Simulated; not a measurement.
Reactions of C$_{5}$H$_{12}$O$_{2}$ (`COC(C)(C)OC`).

Calculated with an electronic-structure code (gas phase, PBE0-D4/def2-TZVP geometries, no zero-point term in ΔE). CCSD(T)/CBS adds triple-zeta CCSD(T) − MP2 to the extrapolated MP2 energy (def2 sets, frozen cores). This one scheme is used for every species, atoms too. For atomizations the MP2-based limit and the directly extrapolated one differ by several kJ/mol either way, and by 10 to 25 for some Ge, Se and Sn compounds, so smaller differences from it don't rank the levels. Functionals use def2-TZVPP. No spin–orbit coupling; open shells (•) take unrestricted orbitals. Spin–orbit coupling would lower the free atoms: a little for C, O. For Ga outer-core shells are correlated without core-valence functions, so the limit isn't a true one: a few kJ/mol of doubt a bond, and 10 to 20 or more in all where bonds break to atoms. Scalar relativity is left out up to krypton. One conformer a species, not always the lowest.

| reaction | CCSD(T)/CBS(def2) (kcal/mol) |
| --- | --- |
| `COC(C)(C)OC` + `FCCCl` → `CC(Cl)CF` + `COC(C)OC` | ? |
| `COC(C)(C)OC` + H₂ → `COC(C)OC` + CH₄ | -11.1 |
| `COC(C)(C)OC` + `O=C=[N][GaH][Cl]` → `[CH3][Ga]([Cl])[N]=C=O` + `COC(C)OC` | -6.5 |
| `COC(C)(C)OC` → `OCCCCCO` | ? |
| `COC(C)(C)OC` → `COC(C)OC` + `[CH2]` (triplet) | 109.1 |
| `COC(C)(C)OC` → `CCOCOCC` | 3.7 |
| `COC(C)(C)OC` + CH₄ → `COC(C)(C)C` + CH₃OH | 3.4 |
| `COC(C)(C)OC` → 5 C• + 12 H• + 2 O• | ? |
| `COC(C)(C)OC` + `C#N` → `COC(C)(C)C#N` + CH₃OH | -3.7 |
| `COC(C)(C)OC` + H₂ → `COC(C)C` + CH₃OH | -10.5 |

(1) Fill in the missing values. (Best estimate.)

Largest T1 diagnostic: 0.015, for `O=C=[N][GaH][Cl]`.

## Answers

(1) The calculation gave: `COC(C)(C)OC` + `FCCCl` → `CC(Cl)CF` + `COC(C)OC`: +1.4 kcal/mol; `COC(C)(C)OC` → `OCCCCCO`: -5.1 kcal/mol; `COC(C)(C)OC` → 5 C• + 12 H• + 2 O•: +1786.1 kcal/mol.

Wall-clock times of runs on species here (2 to 19 atoms): PBE0-D4/def2-TZVPP single point (16 runs), 0.05 to 9.5 s each on 2 to 4 threads, plus one NVIDIA H100 GPU for 6 of the runs; PBE0-D4/def2-TZVP vibrational analysis (11 runs), 0.15 s to 5.2 min each on 2 to 4 threads, plus one NVIDIA H100 GPU for 2 of the runs. They ran on various AMD EPYC and Arm Neoverse processors (where recorded). Some hosts and some GPUs were shared, so the times are rough. The program was a development build.
